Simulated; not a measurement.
Q: The table gives one normalised radial function P(r) = r R(r) (large component) of Sg3+ in [Rn] 5f14 6d2.75 7d0.25 (r in bohr). Calculated with a radial shooting solver on a logarithmic mesh with Libxc functionals: Dirac Kohn-Sham, LDA (Slater exchange, Perdew-Wang correlation), spin-unpolarised, spherical densities, finite nucleus; open shells are shared between the two j in proportion to 2j + 1; Fermi nuclear charge, rms radius 5.97 fm (estimated from 0.836 A^(1/3) + 0.57 fm).

r            P
0.0009163   0.0000
0.001505    0.0000
0.002471    0.0001
0.004025    0.0002
0.00661     0.0008
0.01085     0.0031
0.01782     0.0102
0.02904     0.0285
0.04768     0.0619
0.0783      0.0797
0.1276      0.0057
0.2095     -0.1084
0.344       0.0136
0.5648      0.1614
0.9202     -0.1014
1.511      -0.3048
2.481       0.0444
4.042       0.5163
6.638       0.3365
10.9        0.0324

Which n and l does it have? It may be an empty orbital.

A: n = 7, l = 2: the number of nodes gives n - l - 1 = 4, the rise at small r points to l (this Dirac orbital starts outside the nucleus as r^gamma with gamma = sqrt((l + 1)^2 - (Z/c)^2) = 2.90; the j = 5/2 orbital of l + 1 starts with the same power, but with a smaller coefficient, and then steepens), and the extent must fit the shell. The curve is that of 7d5/2; the two j differ most near the nucleus, where j = l - 1/2 has the larger amplitude, and in heavy atoms j = l - 1/2 is also the more compact. 7d5/2: eigenvalue -12.413 eV, 4 radial nodes at r = 0.130, 0.334, 0.802, 2.39 bohr, <r> = 4.82 bohr, 90 % of the charge inside 6.82 bohr.

Run time: the calculation behind this took 0.24 s of wall time on one thread (processor not recorded).
